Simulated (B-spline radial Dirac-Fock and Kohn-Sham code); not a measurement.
**Conversion-electron coefficients: Cm, 40.6 keV**

Z = 96 (curium), transition energy 40.6 keV. The computed values come from a B-spline atomic structure program: a Dirac-Hartree-Slater potential of the neutral atom with a Latter tail (no hole, which puts coefficients of high multipoles low close above an edge), finite nucleus with surface currents. The K shell is not open to conversion at this energy. Subshells that would emit electrons below 1 keV are left out.

The run's input, task.json:

```json
{"items": [{
  "Z": 96,
  "q": 0,
  "cfg": [[1, 0, 2], [2, 0, 2], [2, 1, 6], [3, 0, 2], [3, 1, 6], [3, 2, 10], [4, 0, 2], [4, 1, 6], [4, 2, 10], [4, 3, 14], [5, 0, 2], [5, 1, 6], [5, 2, 10], [5, 3, 7], [6, 0, 2], [6, 1, 6], [6, 2, 1], [7, 0, 2]],
  "A": 247,
  "rrms": 5.8153,
  "do": "conversion",
  "gamma": [40.6],
  "edges": {"L1": 24526.0, "L2": 23651.0, "L3": 18970.0, "M1": 6337.0, "M2": 5937.0, "M3": 4838.0, "M4": 4224.0, "M5": 4009.0, "N1": 1684.0, "N2": 1498.0, "N3": 1207.0, "N4": 916.0, "N5": 862.0, "N6": 484.0, "N7": 470.0, "O1": 383.0, "O2": 313.0, "O3": 229.0, "O4": 124.0, "O5": 110.0, "P1": 60.11}
}]}
```

Launch: `python xray2_run.py task.json out`

```csv
subshell,electron energy (keV),E1,E3,E4,M1,M3
L1,16.07,0.272,538,6290,65.7,42700
L2,16.95,0.394,28600,518000,8.37,2060
L3,21.63,0.439,23200,476000,0.345,267000
M1,34.26,0.0707,269,6010,15.9,19800
M2,34.66,0.0775,10700,339000,2.25,1330
M3,35.76,0.0928,7870,222000,0.0924,91400
M4,36.38,0.0200,856,271000,0.0112,1210
M5,36.59,0.0231,1460,295000,0.00570,2050
total,,1.49,81700,2.61e+06,99.4,472000
```

Question: For a pure M3 transition, what fraction of decays emits a photon?

Answer: 1/(1 + α) = 2.12e-06 with the total α = 472000; the total includes the outer subshells that are not listed.
